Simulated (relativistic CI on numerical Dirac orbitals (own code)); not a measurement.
Radial Dirac CI calculation of Pt52+.

Command:

```sh
python run_levels.py task.json out
```

Input:

```
atom Pt  Z=78  charge=52  electrons=26
nucleus A=195  rms_radius_fm=5.4270
hamiltonian dirac-coulomb  breit=on  qed=on  c_scale=1
orbitals kli  potential=per-configuration
slater_scale 1
correlation none
mixing on
grid step=0.0125 r_max=2.5
scf mixing=0.4 start=green max_iterations=150 tolerance=2e-08 node_fill=0.2
configurations
  [Ar] 3d8
  [Ne] 3s2 3p5 3d9
  [Ne] 3s2 3p4 3d10
end
```

Output:

```
SCF 1: [Ar] 3d8
 iter      energy (Ha)   residual   last orbital (Ha)
    1    -16076.974372   6.94e+00   -271.77331
    2    -16173.032998   4.00e+00   -231.37978
    3    -16218.322977   1.80e-01   -182.92208
    4    -16218.574950   1.04e-01   -184.33853
    5    -16218.585131   8.25e-04   -183.27724
    6    -16218.585020   2.68e-04   -183.27072
    7    -16218.584967   1.22e-05   -183.26711
    8    -16218.584970   6.82e-08   -183.26726
    9    -16218.584970   9.04e-08   -183.26726
   10    -16218.584970   1.85e-10   -183.26726
SCF 2: [Ne] 3s2 3p5 3d9
 iter      energy (Ha)   residual   last orbital (Ha)
    1    -16052.602984   6.97e+00   -271.77331
    2    -16150.505955   4.01e+00   -231.14254
    3    -16196.563835   1.84e-01   -182.51151
    4    -16196.832230   1.08e-01   -183.96892
    5    -16196.845107   8.23e-04   -182.86497
    6    -16196.845004   3.31e-04   -182.85930
    7    -16196.844933   1.42e-05   -182.85493
    8    -16196.844936   1.19e-07   -182.85511
    9    -16196.844936   1.11e-07   -182.85511
   10    -16196.844936   2.25e-10   -182.85511
SCF 3: [Ne] 3s2 3p4 3d10
 iter      energy (Ha)   residual   last orbital (Ha)
    1    -16027.830529   6.99e+00   -271.77331
    2    -16127.638686   4.03e+00   -230.90559
    3    -16174.488558   1.89e-01   -182.10365
    4    -16174.774368   1.12e-01   -183.60441
    5    -16174.790775   9.71e-04   -182.45737
    6    -16174.790634   3.62e-04   -182.45062
    7    -16174.790552   1.40e-05   -182.44588
    8    -16174.790556   1.25e-07   -182.44606
    9    -16174.790556   1.22e-07   -182.44606
   10    -16174.790556   2.35e-10   -182.44606
orbital energies (Ha): 2s -617.8776  2p1/2 -597.5215  2p3/2 -533.7424  3s -224.0630  3p1/2 -215.3609  3p3/2 -200.3002  3d3/2 -186.6057  3d5/2 -183.2673
configuration averages (Ha): Dirac-Coulomb, Breit, QED
  3p6 3d8                     -16218.584970   19.198505   14.031517
  3p5 3d9                     -16196.844936   19.050039   14.004480
  3p4 3d10                    -16174.790556   18.908428   13.977544
levels: no., configuration, term, J, E (cm-1), weight
   1 3p6 3d8                3F   4                0.0  0.86
   2 3p6 3d8                1D   2            79617.8  0.49
   3 3p6 3d8                1S   0           251942.6  0.50
   4 3p6 3d8                3F   3           682608.9  1.00
   5 3p6 3d8                3P   2           765989.6  0.51
   6 3p6 3d8                1G   4           811267.5  0.86
   7 3p6 3d8                3P   1           812208.7  1.00
   8 3p6 3d8                3F   2          1427691.8  0.61
   9 3p6 3d8                3P   0          1639825.2  0.51
  10 3p5 3d9                3F*  4          3828070.3  1.00
  11 3p5 3d9                1D*  2          3916945.1  0.53
  12 3p5 3d9                3D*  3          4056605.6  0.77
  13 3p5 3d9                1P*  1          4161170.9  0.53
  14 3p5 3d9                3D*  2          4649022.3  0.55
lowest total energy -16188.175067 Ha
end: converged
```

Against the reference input this run has: node fill of the KLI weights 0.2. The reference run ends at -16188.156937 Ha with Breit and QED terms.
